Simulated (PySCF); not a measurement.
## C4H10AlF3O: core ionisation energies

Compound: Al(OEt2)F3, C4H10AlF3O.
Bonds: Al1–O2, Al1–F17, Al1–F18, Al1–F19, O2–C3, O2–C5, C3–C4, C5–C6. Hydrogens: H7, H8 on C3; H9, H10, H11 on C4; H12, H13 on C5; H14, H15, H16 on C6.

Method: delta-SCF UKS SCAN, pcX-2 on the ionised atom, pcseg-1 elsewhere, spin-free X2C in PySCF. These are vertical core ionisation energies against the vacuum level, from separate self-consistent calculations with and without the core hole.

Problem. Give the core binding energies atom by atom.

Solution. 
| atom(s) | environment | level | binding energy (eV) | above the level's lowest (eV) | count |
| --- | --- | --- | --- | --- | --- |
| Al1 | aluminium bonded to 3 F and O | Al 1s | 1568.07 | 0.00 | 1 |
| O2 | oxygen bonded to Al and 2 C | O 1s | 540.48 | 0.00 | 1 |
| C3/C5 | carbon bonded to C, O and 2 H | C 1s | 293.42 | +2.01 | 2 |
| C4/C6 | carbon bonded to C and 3 H | C 1s | 291.41 | 0.00 | 2 |
| F17/F18/F19 | fluorine bonded to Al | F 1s | 691.26 | 0.00 | 3 |

The listed C 1s values span 2.01 eV, from C4/C6 (bonded to C and 3 H) to C3/C5 (bonded to O, C and 2 H).

Problem. Which effective nuclear charge Zeff reproduces each element's mean 1s value in the hydrogen-like formula E = 13.606 eV × Zeff²?

Solution. C (Z = 6): mean 292.4 eV, Zeff = 4.64, Z − Zeff = 1.36; O (Z = 8): mean 540.5 eV, Zeff = 6.30, Z − Zeff = 1.70; F (Z = 9): mean 691.3 eV, Zeff = 7.13, Z − Zeff = 1.87; Al (Z = 13): mean 1568.1 eV, Zeff = 10.74, Z − Zeff = 2.26. Means run over the listed sites, weighted by atom count.

Topologically equivalent atoms share the value of their first member; where this conformer doesn't relate them by symmetry, their own values could differ. Isolated species at its PBE0-D3(BJ)/def2-SVP geometry (one conformer only).

The run took 48 s wall, 2.1 min CPU on 2 threads of an Intel Xeon 6975P-C, shared host with 192 logical CPUs at a one-minute load of 94, and the process peaked at 0.97 GiB of memory.
